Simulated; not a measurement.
Species: No2+. Configuration: [Rn] 5f14 (the NIST ground configuration). Calculated with a radial shooting solver on a logarithmic mesh with Libxc functionals: scalar-relativistic Kohn-Sham, r2SCAN, spin-polarised, spherical densities, finite nucleus; meta-GGA in the generalised Kohn-Sham scheme; Fermi nuclear charge, rms radius 5.9 fm (estimated from 0.836 A^(1/3) + 0.57 fm).

Unscreened Slater integrals over Kohn-Sham orbitals (cm^-1). They are taken over the spin-up orbitals.

integral,value
"F0(5f,5f)",192750
"F2(5f,5f)",94477
"F4(5f,5f)",61449
"F6(5f,5f)",45059
"F0(5f,6p)",146570
"F2(5f,6p)",62048
"G2(5f,6p)",39032
"G4(5f,6p)",28802
"F0(5f,6s)",173370
"G3(5f,6s)",51930
"F0(5f,5d)",224310
"F2(5f,5d)",107380
"F4(5f,5d)",69709
"G1(5f,5d)",129390
"G3(5f,5d)",80117
"G5(5f,5d)",57267
"F0(6p,6p)",127920
"F2(6p,6p)",69741
"F0(6p,6s)",141520
"G1(6p,6s)",85142
"F0(6p,5d)",157470
"F2(6p,5d)",49901
"G1(6p,5d)",13648
"G3(6p,5d)",13117
"F0(6s,6s)",162960
"F0(6s,5d)",192620
"G2(6s,5d)",32510
"F0(5d,5d)",275080
"F2(5d,5d)",145300
"F4(5d,5d)",99214

Run time: the run behind this took 0.31 s of wall time on one thread of Arm Neoverse V2. The host was shared, so the time is rough.
